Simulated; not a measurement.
NbCpOF2 (C5H5F2NbO). Charge 0, multiplicity 3. Geometry PBE0-D4/def2-SVP, that of the neutral singlet; atoms count from 1.

```xyz
14

Nb    0.2959   -1.2821    0.4325
C    -0.9189    0.9599    0.6274
C    -1.2456    0.3837   -0.6198
C    -0.0535    0.2744   -1.3854
C     1.0138    0.7818   -0.6028
C     0.4783    1.1894    0.6466
H    -1.6072    1.1352    1.4538
H    -2.2340    0.0471   -0.9306
H     0.0334   -0.1383   -2.3902
H     2.0606    0.8216   -0.9012
H     1.0489    1.5896    1.4841
O     1.4813   -2.1365   -0.4271
F    -1.2386   -2.3684    0.3952
F     0.8856   -1.2575    2.2173
```

In the def2 sets Nb takes a core potential; there is no spin–orbit coupling. At PBE0-D4/def2-TZVP a singlet of charge 0 lies 4.09 eV below the triplet at the same geometry.

(1) Estimate the Mulliken populations from the PBE0/def2-TZVP orbitals of the program.

(2) Where does the spin sit?

(3) And the Mayer bond orders between heavy atoms (over 0.3)?

Results:

(1) 
```csv
atom,charge (e),spin (α − β),d electrons
Nb1,1.33,0.69,3.02
C2,-0.07,0.57,–
C3,-0.18,-0.02,–
C4,-0.13,0.22,–
C5,-0.13,0.21,–
C6,-0.20,0.01,–
H7,0.18,-0.03,–
H8,0.17,0.00,–
H9,0.18,-0.01,–
H10,0.18,-0.01,–
H11,0.17,-0.01,–
O12,-0.51,0.30,–
F13,-0.49,0.04,–
F14,-0.49,0.04,–
```
Mulliken values depend strongly on the basis.

(2) Summed by element: Nb 0.69, C 0.99, H -0.05, O 0.30, F 0.08, of 2 unpaired in all. Largest on single atoms: Nb1 0.69, C2 0.57, O12 0.30.

(3) Nb1–O12 1.79 (1.70 Å); Nb1–F13 0.79 (1.88 Å); Nb1–F14 0.79 (1.88 Å); C2–C3 1.14 (1.41 Å); C2–C6 1.12 (1.42 Å); C3–C4 1.48 (1.42 Å); C4–C5 1.10 (1.42 Å); C5–C6 1.46 (1.42 Å).
